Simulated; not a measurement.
Ionisation of neutral curium, [Rn] 5f7 6d1 7s2, to [Rn] 5f7 7s2 as the strength of local exchange is varied. All-electron calculation, Dirac Kohn-Sham, Slater X-alpha exchange (alpha = 2/3 is LDA exchange), no correlation, spin-unpolarised, spherical densities, finite nucleus; open shells fill j = l - 1/2 first; Fermi nuclear charge, rms radius 5.8153 fm. Program: a radial shooting solver on a logarithmic mesh with Libxc functionals.

| alpha | E(Cm) (hartree) | exchange (hartree) | IE (eV) | -e of the level emptied (eV) | <r> of it (bohr) |
|---|---|---|---|---|---|
| 0.587 | -31255.1022 | -432.5909 | 4.078 | 1.017 (6d3/2) | 3.365 |
| 0.6 | -31264.6841 | -442.3132 | 4.174 | 1.088 (6d3/2) | 3.333 |
| 0.667 | -31314.1165 | -492.5173 | 4.687 | 1.477 (6d3/2) | 3.186 |
| 0.76 | -31382.8669 | -562.4715 | 5.444 | 2.078 (6d3/2) | 3.021 |
| 0.899 | -31485.9149 | -667.6066 | 6.669 | 3.090 (6d3/2) | 2.826 |
| 0.906 | -31491.1136 | -672.9195 | 6.734 | 3.145 (6d3/2) | 2.817 |
| 0.972 | -31540.1736 | -723.0992 | 7.356 | 3.673 (6d3/2) | 2.740 |

NIST Atomic Spectra Database: 5.992 eV (measured). The Delta-SCF value meets it near alpha = 0.82. Spin polarisation and multiplet splitting are left out, so open shells lie too high by an amount that depends on their filling.

Beside tabulated values, note that spin-unpolarised runs miss the spin-polarisation part of the exchange energy of open shells.

Time and hardware: 14 timed runs behind this took 0.2 to 0.23 s of wall time each (median 0.21 s), on one thread (processor not recorded).
